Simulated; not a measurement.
Consider the substitution at a C–Sb bond: `C[S][SbH][CH3]` + `[CH3][In]([NH2])[OH]` → `C[O][In]([CH3])[NH2]` + `C[S][SbH2]`.

Program: an electronic-structure code. Geometries: PBE0-D4/def2-TZVP. ΔE: electronic, gas phase. CBS: MP2 limit from def2 TZ/QZ plus the TZ coupled-cluster correction, frozen cores. Functionals use def2-TZVPP. B3LYP here is the variant with VWN-RPA as its local correlation; programs differ in this. Elements past krypton have def2 core potentials. For In, Sb outer-core shells are correlated without core-valence functions, which leaves a few kJ/mol of doubt a bond. Each species was taken in one conformer, which may not be the lowest.

```
       level  ΔE (eV)
     PBE0-D4     0.86
    B3LYP-D4     0.83
     ωB97M-V     0.87
HF/CBS(def2)     0.73
```

Q: What does CCSD(T)/CBS give? (An estimate is asked.)

A: The calculation gave: +0.96 eV. The listed levels differ from it by -0.10, -0.13, -0.09, -0.23 eV.

Largest T1 diagnostic among the species: 0.015.

In def2-TZVPP, CCSD(T) changes the Hartree–Fock value by +0.15 eV (the triples alone add +0.02 eV) and MP2 changes it by +0.27 eV.

CCSD(T)/CBS has its own doubt, a few kJ/mol and more with outer-core shells, so smaller differences from it don't rank the levels.

Wall-clock times of runs on species here: PBE0-D4/def2-TZVP vibrational analysis (3 runs), 89 s to 2.6 min each. They ran on 2 to 4 threads of various AMD EPYC and Arm Neoverse processors, plus one NVIDIA H100 GPU for one of the runs. Shared hosts and GPUs; development build.
